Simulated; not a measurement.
Program: an electronic-structure code.

input.yaml

```yaml
crystal:
  periodic: [false, false, false]
  atoms:
    - { symbol: "N", position_ang: [-0.599233, 1.164929, -1.476483] }
    - { symbol: Al, position_ang: [0.357079, 0.10403, -0.520719] }
    - { symbol: O, position_ang: [1.841751, -0.271363, -1.235066] }
    - { symbol: Si, position_ang: [-0.370708, -0.663473, 1.498428] }
    - { symbol: H, position_ang: [-0.323418, 1.545955, -2.387552] }
    - { symbol: H, position_ang: [-1.532214, 1.515332, -1.237243] }
    - { symbol: H, position_ang: [2.340903, -0.891865, -0.625101] }
    - { symbol: H, position_ang: [-0.023427, -2.03584, 1.730874] }
    - { symbol: H, position_ang: [-1.793814, -0.585398, 1.655069] }
    - { symbol: H, position_ang: [0.186279, 0.066493, 2.600794] }
basis:
  gaussian: { orbitals: STO-3G }
hamiltonian:
  xc: { name: BHLYP }
  dispersion: d4
neb:
  order_check: false
  images: 7
  f_tol: 0.03
  max_iterations: 8
  optimiser: lbfgs
  climbing: immediate
  final_atoms:
    - { symbol: "N", position: [-0.61932651, 1.12443504, -1.49956806] }
    - { symbol: Al, position: [0.36365184, 0.11751186, -0.51297412] }
    - { symbol: O, position: [1.87752496, -0.19906937, -1.19404893] }
    - { symbol: Si, position: [-0.3728343, -0.66632635, 1.4966904] }
    - { symbol: H, position: [-1.57033169, 1.43751701, -1.28076072] }
    - { symbol: H, position: [-0.34498974, 1.5044804, -2.41160877] }
    - { symbol: H, position: [2.39163172, -0.78998785, -0.56714435] }
    - { symbol: H, position: [-0.19284737, -2.08231825, 1.64032756] }
    - { symbol: H, position: [-1.76693033, -0.42099144, 1.7247288] }
    - { symbol: H, position: [0.31764943, -0.07645107, 2.60735919] }
  initial_path: idpp
```

Run as:

```bash
$ dft run input.yaml --threads 1 --pin off --max-ram 2048MiB --backend cpu --events-out ev --progress --plain --runs-dir out
```

**Question.** Does this input run?

**Answer.** The input was rejected before any iteration.

```
Error: 10 input errors — fix all and re-run
  1. invalid value for `neb.final_atoms`: atom 0 takes position alone, and under basis.gaussian position_ang alone
  2. invalid value for `neb.final_atoms`: atom 1 takes position alone, and under basis.gaussian position_ang alone
  3. invalid value for `neb.final_atoms`: atom 2 takes position alone, and under basis.gaussian position_ang alone
  4. invalid value for `neb.final_atoms`: atom 3 takes position alone, and under basis.gaussian position_ang alone
  5. invalid value for `neb.final_atoms`: atom 4 takes position alone, and under basis.gaussian position_ang alone
  6. invalid value for `neb.final_atoms`: atom 5 takes position alone, and under basis.gaussian position_ang alone
  7. invalid value for `neb.final_atoms`: atom 6 takes position alone, and under basis.gaussian position_ang alone
  8. invalid value for `neb.final_atoms`: atom 7 takes position alone, and under basis.gaussian position_ang alone
  9. invalid value for `neb.final_atoms`: atom 8 takes position alone, and under basis.gaussian position_ang alone
 10. invalid value for `neb.final_atoms`: atom 9 takes position alone, and under basis.gaussian position_ang alone
```

Run time: the BHLYP-D4/STO-3G path search behind this (10 atoms in its input) lasted 0.1 s of wall time on one thread of AMD EPYC (Zen 3). The host was shared, so the time is rough. The program was a development build.
